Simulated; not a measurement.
## One elementary step

Start structure (CH$_{9}$F$_{2}$NSi$_{2}$, singlet), relaxed at PBE0-D4/def2-TZVP:

```
15
angstrom
Si -0.9728 -0.1013 -0.7137
Si 0.4696 -1.8633 -0.1765
F -1.9537 -0.6201 -1.8750
F -1.9737 0.2317 0.4938
C -0.2072 1.4595 -1.3504
H 1.5382 0.4332 2.1115
N 0.5725 0.4953 1.8129
H 0.1925 -2.3944 1.1852
H 0.3164 -2.9897 -1.1412
H 1.8824 -1.4026 -0.2418
H 0.2645 1.2681 -2.3177
H 0.5504 1.8451 -0.6686
H -0.9778 2.2213 -1.4963
H 0.0155 -0.0438 2.4651
H 0.2831 1.4611 1.9125
```

The step: CH₆F₂Si₂ ([CH3][Si]([F])([F])[SiH3]) + NH₃ → CH₅F₂NSi ([CH3][Si]([NH2])([F])[F]) + SiH₄; bonds formed: Si1–N7, Si2–H6; bonds broken: Si1–Si2, H6–N7. Program: an electronic-structure code. Basis: def2-TZVPP and def2-QZVPP. Cores are frozen in the correlated methods. Extrapolation: Hartree–Fock as exp(−7.88 √X), correlation as X^−2.97. Energies below are by CCSD(T) at an estimated basis limit (MP2 extrapolated from triple and quadruple zeta, plus CCSD(T) − MP2 in triple zeta).

(1) What are the electronic barrier and the energy of the step, from the start structure to the end structure? (To be estimated.)

The T1 diagnostic stays at or below 0.012. The start structure is not quite a true minimum (one mode of 43i cm⁻¹).

Answers

(1) Computed: Barrier 1.768 eV; step energy -0.750 eV (downhill); reverse barrier, their difference, 2.518 eV. Barrier and step energy count from the start structure, the reverse barrier from the end structure.

The saddle point: One imaginary mode of 459i cm⁻¹.
```json
{"pair": "Si1–N7", "start (Å)": "3.02", "saddle (Å)": "1.85", "end (Å)": "1.69"}
{"pair": "Si2–H6", "start (Å)": "3.41", "saddle (Å)": "2.16", "end (Å)": "1.49"}
{"pair": "Si1–Si2", "start (Å)": "2.34", "saddle (Å)": "3.12", "end (Å)": "4.18"}
{"pair": "H6–N7", "start (Å)": "1.01", "saddle (Å)": "1.12", "end (Å)": "3.41"}
```

Zero-point energy (harmonic, PBE0-D4): ZPE is 2.851 eV at the start and 2.765 eV at the saddle, so the barrier goes from 1.768 to 1.683 eV.

Labels in which every atom is bracketed show which atoms are joined, not bond orders.

For scale, one of the runs: CCSD(T)/def2-TZVPP, 334 basis functions, launched by `dft run in.yaml --threads 5 --pin off --events-out ev --progress --plain --max-ram 66560MiB --backend cuda --devices 0, --max-vram 37GiB`. Hardware: 5 CPU threads of an AMD EPYC 7R13 and a share of one NVIDIA H100, shared host. Wall time 25 s; peak host memory 0.85 GiB.
